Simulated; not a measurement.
The numbers below are computed, except where a source is named.
Es III, configuration [Rn] 5f10 6d1 (not the ground configuration).

Code: a radial shooting solver on a logarithmic mesh with Libxc functionals. Model: Dirac Kohn-Sham, LDA (Slater exchange, Perdew-Wang correlation), spin-unpolarised, spherical densities, finite nucleus; open shells fill j = l - 1/2 first; Fermi nuclear charge, rms radius 5.85 fm (estimated from 0.836 A^(1/3) + 0.57 fm).

Energy parts (hartree):
total: -33952.2722
kinetic: 43374.0734
electron-nucleus: -89265.7061
Hartree: 12472.1069
exchange-correlation: -532.7465

Orbitals (lengths in bohr, moments of r in powers of bohr; <r^-3> diverges for s and p1/2; r(max) is where P^2 peaks):
orbital,occ.,eigenvalue (hartree),<r^-3>,r(max),<r^4>,<r>,small-component weight
1s1/2,2,-5090.038,-,0.007073,1.318e-07,0.01221,1.51e-01
2s1/2,2,-978.7998,-,0.04328,0.00001716,0.05035,3.62e-02
2p1/2,2,-947.9723,-,0.03014,9.534e-06,0.04026,3.65e-02
2p3/2,4,-744.2662,46260,0.04003,0.00002061,0.05149,2.98e-02
3s1/2,2,-253.2305,-,0.1227,0.0006094,0.1316,1.26e-02
3p1/2,2,-238.7728,-,0.1129,0.0005075,0.1229,1.26e-02
3p3/2,4,-190.9470,11850,0.1324,0.0008875,0.1430,1.06e-02
3d3/2,4,-167.9956,2126,0.1011,0.0005504,0.1227,1.05e-02
3d5/2,6,-158.7263,1562,0.1062,0.0006425,0.1285,1.00e-02
4s1/2,2,-67.63671,-,0.2721,0.01193,0.2841,4.70e-03
4p1/2,2,-60.90455,-,0.2671,0.01188,0.2809,4.60e-03
4p3/2,4,-47.97154,3256,0.3041,0.01953,0.3196,3.84e-03
4d3/2,4,-37.27304,557.5,0.2907,0.01961,0.3134,3.62e-03
4d5/2,6,-34.96322,397.2,0.3010,0.02236,0.3245,3.45e-03
4f5/2,6,-20.85231,102.5,0.2513,0.02108,0.3076,3.11e-03
4f7/2,8,-20.21472,94.95,0.2557,0.02243,0.3129,3.04e-03
5s1/2,2,-16.01679,-,0.5541,0.1956,0.5782,1.63e-03
5p1/2,2,-13.24011,-,0.5654,0.2261,0.5957,1.53e-03
5p3/2,4,-9.89729,836.4,0.6395,0.3774,0.6770,1.24e-03
5d3/2,4,-5.81705,122.5,0.6780,0.5852,0.7413,1.02e-03
5d5/2,6,-5.32039,85.53,0.7014,0.6802,0.7692,9.59e-04
6s1/2,2,-2.79138,-,1.161,4.669,1.269,3.98e-04
6p1/2,2,-1.95662,-,1.255,7.415,1.408,3.21e-04
6p3/2,4,-1.42266,124.3,1.467,14.84,1.669,2.26e-04
5f5/2,6,-0.88531,11.78,0.8357,4.449,1.092,5.13e-04
5f7/2,4,-0.81588,10.54,0.8531,5.220,1.127,4.86e-04
6d3/2,1,-0.56167,8.522,1.997,81.44,2.460,9.67e-05
6d5/2,0,-0.52834,5.642,2.106,98.92,2.587,8.63e-05

The highest occupied level is 6d3/2 at -15.284 eV. The electron density at the nucleus is 1.115e+07 e/bohr^3.

The calculation behind this took 0.28 s of wall time on one thread (processor not recorded).
